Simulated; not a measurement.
All-electron atom: Po54+ in [Ar] 3d10 4s2.

Calculated with a radial shooting solver on a logarithmic mesh with Libxc functionals: non-relativistic Kohn-Sham, LDA (Slater exchange, Perdew-Wang correlation), spin-unpolarised, spherical densities, point nucleus; relativity is left out, which matters for an element this heavy.

Energy parts (eV):
| part | energy |
|---|---|
| total | -501030.13 |
| kinetic | 500947.37 |
| electron-nucleus | -1082523.27 |
| Hartree | 87337.53 |
| exchange-correlation | -6791.75 |

Orbitals (lengths in bohr, moments of r in powers of bohr):
| orbital | occ. | eigenvalue (eV) | <r^4> |
|---|---|---|---|
| 1s | 2 | -86060.94 | 4.740e-07 |
| 2s | 2 | -17057.75 | 0.00007453 |
| 2p | 6 | -16568.39 | 0.00004636 |
| 3s | 2 | -6206.247 | 0.002239 |
| 3p | 6 | -5980.260 | 0.001936 |
| 3d | 10 | -5567.282 | 0.001227 |
| 4s | 2 | -3157.160 | 0.02755 |
| 4p | 0 | -3056.850 | 0.02661 |
| 5s | 0 | -1912.226 | 0.1886 |

The highest occupied level is 4s at -3157.2 eV. For comparison, the ionisation energy in NIST's Atomic Spectra Database is 3450 eV (theoretical). In exact Kohn-Sham theory the highest level is minus the ionisation energy; the functional's error, spin-orbit coupling or QED terms that a run lacks, the filling of open shells and the uncertainty of a tabulated value can all part the two. The electron density at the nucleus is 4.27e+05 e/bohr^3. Summed over all electrons, <r^2> = 0.8897 bohr^2, which gives a Langevin (diamagnetic) susceptibility term of -0.705 x 10^-6 cm^3/mol. Virial ratio -V/T = 2.00017.

Timing: the run behind this took 0.06 s of wall time on one thread (processor not recorded).
